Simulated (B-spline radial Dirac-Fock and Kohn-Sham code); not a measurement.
# Binding energies of At⁵³⁺

System: astatine as At⁵³⁺, configuration [Ar] 3d10 4s2 4p2; nuclear rms radius 5.5391 fm (A = 210).

Input of the calculation (task.json; shells as n, l, electrons):

```json
{"items": [{
  "Z": 85,
  "q": 53,
  "cfg": [[1, 0, 2], [2, 0, 2], [2, 1, 6], [3, 0, 2], [3, 1, 6], [3, 2, 10], [4, 0, 2], [4, 1, 2]],
  "A": 210,
  "rrms": 5.5391,
  "do": ["binding"]
}]}
```

Launch: `python xray_run.py task.json out`

Calculated with a radial finite-basis atomic code, using Dirac-Fock energy differences between relaxed states, corrected for Breit and QED terms. No correlation. Energies are counted from the vacuum level.

All terms are in eV, carry their sign (relaxation lowers the binding energy) and add up to the binding energy; ⟨r⟩ is the mean radius of the orbital in the initial state.

```
  subshell  −ε (Koopmans)  relaxation    Breit      QED  binding energy  ⟨r⟩ (bohr)
    K (1s)        99359.2      -58.30  -365.70  -193.73         98741.4       0.015
   L1 (2s)        20558.4      -21.91   -44.61   -30.63         20461.2       0.063
L2 (2p1/2)        19861.4      -26.63   -72.82    -1.38         19760.5       0.052
L3 (2p3/2)        17248.3      -22.44   -41.57    -3.68         17180.7       0.061
   M1 (3s)         7160.6       -4.17    -9.72    -7.47          7139.3       0.162
M2 (3p1/2)         6852.6       -5.05   -15.75    -0.56          6831.2       0.153
M3 (3p3/2)         6231.8       -4.01    -8.73    -1.03          6218.1       0.168
M4 (3d3/2)         5753.9       -5.62    -7.44     0.51          5741.3       0.146
M5 (3d5/2)         5623.0       -5.15    -5.13     0.18          5612.9       0.150
   N1 (4s)         3448.5       -0.44    -3.29    -2.49          3442.3       0.324
 N2,3 (4p)         3184.7       -0.43    -3.61    -0.30          3180.3       0.341
```

For the deepest level, K (1s), the Breit terms make up -0.370 % of the binding energy, QED -0.196 % and orbital relaxation -0.059 %.

Spin-orbit splittings: 2p 2579.9 eV, 3p 613.2 eV, 3d 128.4 eV.

Going to the tabulated ground configuration of the next ion removes an electron from N2,3 (4p), computed at 3180.3 eV. NIST lists 3312 ± 5 eV as the ionisation energy of this species (theoretical), +131.68 eV from the computed value. Where a p, d or f shell is open in either ion the computed value averages over both j values and all terms, while the table refers to the lowest levels; that difference holds spin-orbit splitting (largest in heavy or highly charged ions), term energies where several electrons share open shells, and correlation, and it can reach 10 % or more.
